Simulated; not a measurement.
Kinetic energies: the exact non-interacting value of the Kohn-Sham orbitals and orbital-free approximations, as 100 (|E| - |E exact|)/|E exact|, negative where the magnitude is too small. Species: Si3+ [Ne] 3s1; S+ [Ne] 3s2 3p3; Sn27+ [Ar] 3d5; Ac3+ [Rn]. Calculated with a radial shooting solver on a logarithmic mesh with Libxc functionals: non-relativistic Kohn-Sham, exchange-only LDA, spin-polarised, spherical densities, point nucleus. Every spin shell is full or empty, so the densities are truly spherical. Functionals are evaluated on that one density, not self-consistently.

functional,Si3+,S+,Sn27+,Ac3+
exact (hartree),285.174,395.195,5569.47,23706.0
Thomas-Fermi,-7.56,-7.28,-5.83,-4.45
TF + vW,+56.19,+53.44,+39.73,+29.69
LC94,+0.17,+0.16,-0.04,+0.04
Perdew 92,-0.46,-0.52,-0.76,-0.65
Thakkar,+0.01,-0.05,-0.59,-0.80
Pearson,-1.72,-1.55,-1.18,-0.79
LKT,+32.63,+30.58,+21.47,+15.29
DePristo-Kress,+0.09,+0.06,-0.15,-0.19

Time and hardware: 4 timed runs behind this took 0.1 to 0.27 s of wall time each, on one thread (processor not recorded).
